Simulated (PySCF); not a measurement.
[NoOCl]− at several levels of theory

Computed with PySCF 2.14.0 (density fitting, no spin-orbit coupling) at the geometry relaxed with PBE0:

```xyz
3
[NoOCl]− (singlet)
No    0.1591    0.0000   -0.3156
O     1.8176    0.0000    0.7183
Cl   -2.1550    0.0000    0.9945
```

```json
{"level": "PBE0", "basis": "No Stuttgart RSC 1997 with ECP60, O def2-SVP, Cl def2-SVP", "state": "singlet", "HOMO (eV)": "-0.02", "gap (eV)": "1.43", "charge on No1 (e)": "0.29", "population of f-type functions on No1 (core shells left out)": "13.90", "dipole about the centre of mass (D)": "7.29", "largest force component (eV/Å)": "0.01"}
{"level": "PBE0", "basis": "No Stuttgart RSC 1997 with ECP60, O def2-TZVP, Cl def2-TZVP", "state": "singlet", "HOMO (eV)": "-0.18", "gap (eV)": "1.63", "charge on No1 (e)": "0.69", "population of f-type functions on No1 (core shells left out)": "13.89", "dipole about the centre of mass (D)": "8.11", "largest force component (eV/Å)": "0.19"}
```

Charges are Mulliken's, which hang on the basis. The relaxation used the grid (50, 194), these runs (75, 302) or, all-electron (x2c bases, spin-free X2C Hamiltonian), (99, 590).

Question: A further run in the first row's basis gives HOMO (eV) 0.51, gap (eV) 0.72, charge on No1 (e) 0.25, population of f-type functions on No1 (core shells left out) 13.84, dipole about the centre of mass (D) 5.79, largest force component (eV/Å) 0.12. Which level was it?
A. r2SCAN
B. TPSSh

Answer: B. The others give HOMO 0.74 eV (r2SCAN).

In the first row's basis the gap widens with exact exchange: 0.4 eV for r2SCAN (none); 0.7 to 1.4 eV for TPSSh, PBE0 (a fixed share).

The gap of the closed shell is small, and it wasn't tested for a lower spin-broken solution at this geometry. No other spin state of this charge was computed.

Small gap, closed shell not tested for a spin-broken solution: TPSSh, r2SCAN, PBE0 (small-core/TZVP).

The highest filled level of some runs lies above zero, as often for anions with such functionals and bases.

Time and hardware: 4 timed runs behind this (inputs of 3 atoms) needed 9.3 to 25 s of wall time each, on 2 threads of Arm Neoverse V1. The hosts were shared, so the times are rough.
